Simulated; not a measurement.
`BB(C)Cl` + `[NH2][AlH][Cl]` → `B[NH][AlH][Cl]` + `CBCl` at 298.15 K and 1 bar (cleavage of the B–B bond).

Calculated with an electronic-structure code (gas phase, PBE0-D4/def2-TZVP geometries, no zero-point term in ΔE). CCSD(T)/CBS adds triple-zeta CCSD(T) − MP2 to the extrapolated MP2 energy (def2 sets, frozen cores). Each species was taken in one conformer, which may not be the lowest. Close contacts that the SMILES don't draw, and that count in the energies: H···Al 1.99 Å in `B[NH][AlH][Cl]`.

```json
{"species": "`BB(C)Cl`", "CCSD(T)/CBS energy (Eh)": "-550.43734", "H − E (kJ/mol)": "179.5", "S (J/(mol·K))": "324.6"}
{"species": "`[NH2][AlH][Cl]`", "CCSD(T)/CBS energy (Eh)": "-758.40905", "H − E (kJ/mol)": "104.9", "S (J/(mol·K))": "293.9"}
{"species": "`B[NH][AlH][Cl]`", "CCSD(T)/CBS energy (Eh)": "-783.82691", "H − E (kJ/mol)": "140.3", "S (J/(mol·K))": "315.9"}
{"species": "`CBCl`", "CCSD(T)/CBS energy (Eh)": "-525.07110", "H − E (kJ/mol)": "144.9", "S (J/(mol·K))": "287.1"}
```

H − E and S are ideal-gas, rigid-rotor, harmonic terms from PBE0-D4/def2-TZVP, for one conformer and one mirror image of each species. 1 Eh = 2625.50 kJ/mol, R = 8.31446 J/(mol·K).

Q: By hand: ΔE, ΔH, ΔS and ΔG.

A: ΔE = (-783.82691) + (-525.07110) − (-550.43734) − (-758.40905) = -0.05162 Eh = -135.5 kJ/mol. Δ(H − E) = 140.3 + 144.9 − 179.5 − 104.9 = 0.8, so ΔH = -134.7 kJ/mol. ΔS = 315.9 + 287.1 − 324.6 − 293.9 = -15.5 J/(mol·K). ΔG = -134.7 − 298.15 × (-15.5)/1000 = -130.1 kJ/mol.

Q: By hand: the equilibrium constant, and the temperature at which ΔG would vanish if ΔH and ΔS stayed fixed.

A: log₁₀ K = −ΔG/(RT ln 10) = 22.8. ΔG = 0 at ΔH/ΔS = 8690 K, far beyond where these terms or the molecules hold.

ΔH outweighs TΔS. A doubt of 5 kJ/mol in ΔE shifts log₁₀ K by 0.9 here. Other conformers and mirror images would add mixing entropy, several J/(mol·K) or more a flexible species. Modes under 60 cm⁻¹, often nearly free rotors, make the harmonic entropy too high. These are equilibria of isolated gas molecules and say nothing of rates. Largest T1 diagnostic: 0.012 (customary marks: 0.02 for closed shells, 0.045 for open ones).

Wall-clock times of runs on species here (6 to 9 atoms): PBE0-D4/def2-TZVP relaxation (4 runs), 9 to 74 s each; PBE0-D4/def2-TZVP vibrational analysis (4 runs), 23 s to 2.2 min each. They ran on 2 threads of Arm Neoverse V1 or Intel Xeon 6975P-C (where recorded). Some hosts were shared, and the program was a development build.
